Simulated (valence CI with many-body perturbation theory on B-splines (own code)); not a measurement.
Sg⁹²⁺: input, log and results

Computed by valence CI with perturbative core correlation (CI+MBPT): four valence electrons over a frozen Dirac-Fock core [Ne], radial functions for each j: 11 s, 11 p, 9 d, 7 f, 5 g, 2 h, 1 i, with the one-electron correlation potential Σ1 (screened to all orders), the two-electron term Σ2, the three-electron term Σ3, Breit, model QED; selected single and double excitations, second order for the rest (own B-spline code, finite nucleus).

Command, and the settings that its task file holds:

```sh
python run_cv.py task.json out
```

```
atom Sg  Z=106  mass_number=269  rms_radius_fm=5.9666
core [Ne]
valence 3s2 3p2
avg = 1
basis = L
breit = 1
cap = 40000
capref = 1200
cscale = 1
de = 0.0
dress = 0
eps = 2e-08
h = 0.27
hh = 1
l2 = 3
lcore = 6
maxit = 60
n2 = 5
natural = 1
nlev = 60
nno = [7, 7, 6, 5, 4, 2, 1]
nroot = 26
nsp = [4, 4, 3, 2, 1, 0, 0]
pt2 = 1
qed = 1
rpa = 1
s1 = 1
s2 = 1
s3 = 1
screen = 1
tol = 2e-05
```

It took 3.4 min on 1 thread of Arm Neoverse V1, with other jobs on the host.

Log. The first blocks belong to the next ion, which gives the ionisation energy. Fields: 2J, parity (1 odd), roots, reference size, generating configurations, candidates as configurations/state functions, variational space P, stored matrix elements, Davidson steps; e2 is the range of second-order energies in hartree. The first line gives the box (bohr), its intervals, the orbitals and the steps of their self-consistent field. Window is the range of levels sought, series limit the energy at which the first omitted orbital would enter, core excitation an estimate of the first excitation out of the core, left out the lowest levels not solved, and shifts from estimates the range by which levels moved from their first estimate, all in cm⁻¹.

```
rmax 1.2 intervals 53 orbitals 81 references ['3s2 3p2', '3s2 3p 3d', '3s 3p3', '3s2 3d2', '3s 3p2 3d'] scf 2 t 0.9
2J=1 par=1 roots 2 ref 37 generators 2 cand 2875/4168 P 1908/2873 nnz 1.6e+06 it 5
2J=1 par=1 roots 2 ref 37 generators 3 cand 2157/3130 P 2267/3404 nnz 2.1e+06 it 4
   second order: generators 7 cand 3025/4621 e2 -0.00001 -0.00000
reference levels 696, estimated 174, window 44174089 1/cm; series limit 105932674, core excitation 135139082
2J=0 par=0 roots 8 ref 34 generators 9 cand 13637/22815 P 5158/8000 nnz 4.4e+06 it 5
2J=0 par=0 roots 8 ref 34 generators 13 cand 11682/20952 P 9316/15768 nnz 1.6e+07 it 5
   second order: generators 19 cand 11518/22225 e2 -0.00004 -0.00000
2J=2 par=0 roots 11 ref 65 generators 6 cand 14958/63597 P 2589/7997 nnz 5.8e+06 it 5
2J=2 par=0 roots 11 ref 65 generators 11 cand 15925/64978 P 10074/39714 nnz 1.1e+08 it 8
   second order: generators 17 cand 9929/39260 e2 -0.00004 -0.00001
2J=4 par=0 roots 17 ref 89 generators 13 cand 20859/110829 P 2502/7990 nnz 5.9e+06 it 6
2J=4 par=0 roots 17 ref 89 generators 19 cand 19273/105428 P 9082/39995 nnz 1e+08 it 9
   second order: generators 27 cand 15599/89514 e2 -0.00052 -0.00018
2J=4 par=1 roots 11 ref 96 generators 10 cand 19338/101577 P 2410/7995 nnz 6.3e+06 it 4
2J=4 par=1 roots 11 ref 96 generators 14 cand 19226/105121 P 9244/39993 nnz 1e+08 it 6
   second order: generators 22 cand 12392/73123 e2 -0.00062 -0.00007
2J=2 par=1 roots 10 ref 79 generators 9 cand 17628/70617 P 2904/7997 nnz 5.7e+06 it 5
2J=2 par=1 roots 10 ref 79 generators 15 cand 17218/71300 P 10813/38408 nnz 8.9e+07 it 7
   second order: generators 21 cand 9309/40889 e2 -0.00011 -0.00001
2J=6 par=1 roots 7 ref 83 generators 8 cand 19565/112835 P 2508/7998 nnz 5.8e+06 it 5
2J=6 par=1 roots 7 ref 83 generators 12 cand 19409/117783 P 9029/39999 nnz 1e+08 it 7
   second order: generators 19 cand 15814/104051 e2 -0.00053 -0.00012
2J=6 par=0 roots 10 ref 64 generators 5 cand 16686/102183 P 2006/7998 nnz 6.5e+06 it 5
2J=6 par=0 roots 10 ref 64 generators 9 cand 18333/107227 P 7543/39992 nnz 1.2e+08 it 8
   second order: generators 14 cand 14296/85514 e2 -0.00033 -0.00016
2J=0 par=1 roots 5 ref 30 generators 6 cand 13578/22503 P 4951/8000 nnz 4.7e+06 it 4
2J=0 par=1 roots 5 ref 30 generators 9 cand 11759/20636 P 8272/14030 nnz 1.3e+07 it 5
   second order: generators 14 cand 8438/14606 e2 -0.00003 -0.00001
2J=8 par=0 roots 6 ref 44 generators 6 cand 17184/107094 P 2461/8000 nnz 6.4e+06 it 5
2J=8 par=0 roots 6 ref 44 generators 8 cand 17080/106520 P 8082/39997 nnz 1.2e+08 it 7
   second order: generators 16 cand 15759/99834 e2 -0.00018 -0.00006
2J=8 par=1 roots 2 ref 54 generators 4 cand 15801/94448 P 2114/7999 nnz 6.5e+06 it 4
2J=8 par=1 roots 2 ref 54 generators 4 cand 14502/89003 P 7091/34166 nnz 9e+07 it 5
   second order: generators 8 cand 13715/85062 e2 -0.00015 -0.00004
2J=10 par=0 roots 2 ref 17 generators 2 cand 8316/46742 P 2041/7985 nnz 9.4e+06 it 4
2J=10 par=0 roots 2 ref 17 generators 5 cand 12793/81191 P 4695/22697 nnz 6.1e+07 it 5
   second order: generators 6 cand 12531/75671 e2 -0.00007 -0.00005
2J=10 par=1 roots 1 ref 26 generators 2 cand 8588/52152 P 2106/7999 nnz 7.9e+06 it 4
2J=10 par=1 roots 1 ref 26 generators 3 cand 11576/77295 P 4133/19412 nnz 4.4e+07 it 5
   second order: generators 5 cand 13096/79093 e2 -0.00008 -0.00008
left out: unestimated 64220497, estimated 46939150, shifts from estimates -32 to 180
operators 0.8
```

The Davidson iterations converged.

The last digits are not significant, and no measured levels were compared; by estimate large intervals hold to a few tenths of a per cent, small ones and those within an open d or f shell to about a per cent.

| Property | Result |
| --- | --- |
| Valence energy | -2508.753 hartree |
| Ionisation energy | 16590 eV (NIST: 16600 ± 400 eV (theoretical)) |
| Reference configurations for the orbitals | 3s2 3p2, 3s2 3p 3d, 3s 3p3, 3s2 3d2, 3s 3p2 3d |
| Radial orbitals | 81 |
| Box radius | 1.232 bohr |
| Largest variational space | 39999 |
| Lowest levels | (3s^2 3p1/2^2) J=0 0.0, (3s^2 3p1/2 3p3/2) J=1 2183.8, (3s^2 3p1/2 3p3/2) J=2 2196.3, (3s 3p1/2^2 3p3/2) J=2 2494.9, (3s 3p1/2^2 3p3/2) J=1 2527.3, (3s^2 3p1/2 3d3/2) J=2 2531.5, (3s^2 3p1/2 3d3/2) J=1 2619.0, (3s 3p1/2^2 3d3/2) J=1 2851.0, (3s 3p1/2^2 3d3/2) J=2 2863.9, (3s^2 3p1/2 3d5/2) J=2 2988.1, (3s^2 3p1/2 3d5/2) J=3 2992.5, (3s 3p1/2^2 3d5/2) J=3 3300.4, (3s 3p1/2^2 3d5/2) J=2 3324.5, (3s^2 3p3/2^2) J=2 4395.4 eV |

Levels are named by their leading jj configuration (3d3/2^4 stands for four electrons in 3d with j = 3/2), which in mixed levels can hold well under half, so a name can repeat and another be missing.
